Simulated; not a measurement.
```yaml
crystal:
  periodic: [false, false, false]
  atoms:
    - {symbol: C, position_ang: [-1.538304, -0.640809, -0.000720]}
    - {symbol: C, position_ang: [-0.239444, -0.626085, -0.968953]}
    - {symbol: B, position_ang: [0.852710, 0.585967, -0.271220]}
    - {symbol: C, position_ang: [1.284973, 0.722491, 0.973693]}
    - {symbol: Te, position_ang: [2.539019, 1.452925, -0.709001]}
    - {symbol: H, position_ang: [-2.080851, 0.304742, 0.184463]}
    - {symbol: H, position_ang: [-1.288691, -0.996581, 0.927406]}
    - {symbol: H, position_ang: [-2.491091, -1.445942, -0.554881]}
    - {symbol: H, position_ang: [-0.640865, -0.026692, -1.982629]}
    - {symbol: H, position_ang: [0.017147, -1.454701, -1.203196]}
    - {symbol: H, position_ang: [1.239677, 1.605661, 1.511280]}
    - {symbol: H, position_ang: [1.989729, -0.065978, 1.627211]}
basis:
  gaussian: {orbitals: def2-TZVP}
hamiltonian: {xc: {name: wPBEh}}
relax: {f_tol: 0.001, max_steps: 1}
output: {forces: true}
```

```sh
$ dft run in.yaml --threads 4 --pin off --events-out ev --progress --plain --max-ram 10444MiB
```

It prints (some lines left out):

```
Functional definition: wPBEh
1455 factors; their error is unknown
137 factors; integrals over basis functions are off by at most 2.0e-7 eV
mean field evaluation 1: about -11160.7209 eV, gradient 1.0e2 eV
mean field evaluation 2: about -10999.1087 eV, gradient 2.3e2 eV
mean field evaluation 4: about -11186.2369 eV, gradient 2.2e1 eV
mean field evaluation 8: about -11187.2587 eV, gradient 2.9e-1 eV
mean field evaluation 16: about -11187.3867 eV, gradient 6.5e-3 eV
mean field -11187.38667834 eV, -411.1288773460 hartree, gradient 2.1e-5 eV, S^2 0.000000; 0 other end points of the search recorded, 0 dependent functions left out
reference -11187.38672378 eV, -411.1288790157 hartree; 27, 27 occupied and 189, 189 virtual orbitals, 1455 factors
relax step   1: F+E_penalty+E_count = -11187.38667834 eV  Δ(F+E_penalty+E_count) = +0.000e0 eV  max|allowed force component| = 1.565e1 eV/Å  Δτ_max = 0.0000 Å  (36 SCF iters, accepted)
Error: geometry relaxation did not converge after 1 steps: max|allowed force component| = 1.57e1 eV/Å (threshold 1.0e-3). Raise `relax.max_steps` over both its present limit and 1, loosen `relax.f_tol`, or start from a geometry closer to equilibrium. Where this run's directory can be resumed (`checkpoint.write`), a resume goes on for up to `relax.max_steps` more
```

Q: Something in this input is off. What?

A: The relaxation is allowed too few steps for its threshold. The run did not converge.

The run that failed lasted 4.8 s of wall time on 4 threads of Arm Neoverse V2. The host was shared, so the time is rough. The program was a development build.
